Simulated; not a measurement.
`B[NH][AlH][SiH](F)Cl` + H₂ → `F[SiH2]Cl` + `B[NH][AlH2]` at 400 K and 1 bar (hydrogenolysis of the Si–Al bond).

Isolated molecules relaxed with PBE0-D4/def2-TZVP; ΔE leaves out vibrations. CCSD(T)/CBS is the MP2 limit (def2-TZVPP, def2-QZVPP) plus CCSD(T) − MP2 in def2-TZVPP, frozen cores. This one scheme is used for every species. One conformer a species, not always the lowest.

| species | CCSD(T)/CBS energy (Eh) | H − E (kJ/mol) | S (J/(mol·K)) |
| --- | --- | --- | --- |
| `B[NH][AlH][SiH](F)Cl` | -1173.34304 | 197.5 | 451.1 |
| H₂ | -1.17544 | 38.0 | 139.0 |
| `F[SiH2]Cl` | -849.96195 | 76.1 | 299.2 |
| `B[NH][AlH2]` | -324.56557 | 159.9 | 314.9 |

H − E and S are ideal-gas, rigid-rotor, harmonic terms from PBE0-D4/def2-TZVP, for one conformer and one mirror image of each species. For small species the MP2-based limit differs from directly extrapolated CCSD(T) by up to some mEh (0.8 for H₂); such offsets cancel only in part. 1 Eh = 2625.50 kJ/mol, R = 8.31446 J/(mol·K).

Q: By hand: ΔE, ΔH, ΔS and ΔG.

A: ΔE = (-849.96195) + (-324.56557) − (-1173.34304) − (-1.17544) = -0.00904 Eh = -23.7 kJ/mol. Δ(H − E) = 76.1 + 159.9 − 197.5 − 38.0 = 0.5, so ΔH = -23.2 kJ/mol. ΔS = 299.2 + 314.9 − 451.1 − 139.0 = 24.0 J/(mol·K). ΔG = -23.2 − 400 × (24.0)/1000 = -32.8 kJ/mol.

Q: By hand: the equilibrium constant, and the temperature at which ΔG would vanish if ΔH and ΔS stayed fixed.

A: log₁₀ K = −ΔG/(RT ln 10) = 4.3. ΔH and −TΔS have one sign here, so there is no such temperature.

TΔS isn't small against ΔH here. A doubt of 5 kJ/mol in ΔE shifts log₁₀ K by 0.7 here. Other conformers and mirror images would add mixing entropy, several J/(mol·K) or more a flexible species. Modes under 60 cm⁻¹, often nearly free rotors, make the harmonic entropy too high. These are equilibria of isolated gas molecules and say nothing of rates. Largest T1 diagnostic: 0.012 (customary marks: 0.02 for closed shells, 0.045 for open ones).

Wall times of runs on species here (2 to 11 atoms): PBE0-D4/def2-TZVPP single point (4 runs), 0.05 to 8 s each; PBE0-D4/def2-TZVP relaxation (4 runs), 0.15 to 75 s each; CCSD(T)/def2-TZVPP single point (4 runs), 0.1 s to 6.5 min each; PBE0-D4/def2-TZVP vibrational analysis (4 runs), 0.15 s to 4.1 min each. They ran on 2 to 4 threads of various AMD EPYC and Arm Neoverse processors (where recorded). Some hosts were shared with other jobs. The program was a development build.
